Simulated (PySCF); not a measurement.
# CH3BO3

CH3BO3 is a carbene (divalent C1, bonded to 1 O + 1 H), neutral, singlet. The structure, one conformer, was relaxed in the gas phase by PBE0-D3(BJ)/def2-SVP. No frequency run checks that it is a minimum.

The lowest triplet lies only 0.96 eV up at this geometry (Tamm-Dancoff CAM-B3LYP/def2-SVPD) and falls further when it relaxes, so it may lie near or below this singlet. Shieldings at and next to the centre that carries it rest on this small gap and are unreliable.

SMILES: [CH]OB(O)O

```xyz
8

C    -0.247    1.425    1.221
O     0.448    0.832    0.302
B     0.131   -0.372   -0.425
O     1.031   -0.749   -1.346
O    -0.985   -1.071   -0.195
H    -1.203    0.803    1.371
H     1.779   -0.144   -1.390
H    -1.542   -0.678    0.493
```
(Å; atoms numbered from 1)

Shieldings: GIAO PBE0/pcSseg-2. Shifts are against computed references at the same level: C TMS (σ 184.1 ppm), H TMS (σ 31.24 ppm). Core levels by delta-SCF with SCAN, pcX-2 on the ionised atom and pcseg-1 elsewhere, spin-free X2C; from the vacuum level, for chosen atoms.

Q: Give the shieldings and core levels atom by atom.

A: 
```csv
atoms,bonded to,σ (ppm),δ (ppm),core level (eV)
C1,1 O + 1 H,-388.7,572.8,-
O2,1 B + 1 C,-236.8,-,1s 540.76
B3,3 O,89.0,-,1s 199.37
O4,1 B + 1 H,241.8,-,1s 540.09
O5,1 B + 1 H,266.2,-,1s 540.04
H6,1 C,11.83,19.42,-
H7,1 O,26.72,4.53,-
H8,1 O,27.07,4.18,-
```

Values are those of this one static structure; atoms that internal rotation interchanges would show their mean in an NMR spectrum.

Core levels of C1 are left out, their hole states being strongly spin-contaminated.

Q: Which of O2, O4, O5 holds its core electrons tightest, and by how much against the loosest?

A: O2 (bonded to 1 B + 1 C), by 0.72 eV over O5 (bonded to 1 B + 1 H).

Q: By CAM-B3LYP/def2-SVPD (TDDFT singlets, Tamm-Dancoff triplets, ionisation by delta-SCF), where does absorption start, and what does vertical ionisation take?

A: The lowest singlet lies at 2.41 eV (f 0.005), the strongest of the first 6 at 7.68 eV (f 0.056), the lowest triplet at 0.96 eV; vertical ionisation takes 9.37 eV.

The 3 runs behind this took 59 s in all, one thread each of Arm Neoverse V2 on a shared host, launched as `OMP_NUM_THREADS=1 python cluster_run.py task.json out`.
